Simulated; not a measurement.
Results of a calculation; reference values are marked as such.
All-electron atom: the nobelium ion No3+ in [Rn] 5f11.75 7s1.25 (fractional occupations, a model configuration). Code: a radial shooting solver on a logarithmic mesh with Libxc functionals. Model: scalar-relativistic Kohn-Sham, PBE, spin-unpolarised, spherical densities, finite nucleus; Fermi nuclear charge, rms radius 5.9 fm (estimated from 0.836 A^(1/3) + 0.57 fm).

Normalised radial functions P(r) = r R(r), r in bohr:

r	6s	5f
0.001242	0.1110	0.0000
0.001696	0.1283	0.0000
0.002318	0.1442	0.0000
0.003166	0.1556	0.0000
0.004291	0.1577	0.0000
0.005862	0.1442	0.0000
0.008009	0.1070	0.0001
0.01094	0.0399	0.0004
0.01483	-0.0527	0.0011
0.02026	-0.1572	0.0033
0.02768	-0.2265	0.0094
0.03781	-0.1955	0.0250
0.05124	-0.0294	0.0605
0.07	0.2154	0.1362
0.09564	0.3182	0.2695
0.1307	0.0713	0.4484
0.1771	-0.3428	0.5845
0.2419	-0.3712	0.5243
0.3305	0.2169	0.1356
0.4515	0.6326	-0.4834
0.6168	0.0940	-0.9899
0.8359	-0.8157	-1.0957
1.142	-1.1149	-0.8548
1.56	-0.7206	-0.5023
2.131	-0.2562	-0.2219
2.889	-0.0500	-0.0721
3.946	-0.0042	-0.0143
5.391	-0.0001	-0.0015
7.365	0.0000	-0.0001

6s: eigenvalue -102.03 eV, 5 radial nodes at r = 0.0126, 0.0533, 0.138, 0.300, 0.636 bohr, <r> = 1.18 bohr, 90 % of the charge inside 1.67 bohr. 5f: eigenvalue -45.795 eV, 1 radial node at r = 0.356 bohr, <r> = 0.971 bohr, 90 % of the charge inside 1.52 bohr.

Time and hardware: the run behind this took 0.18 s (wall time) on one thread (processor not recorded).
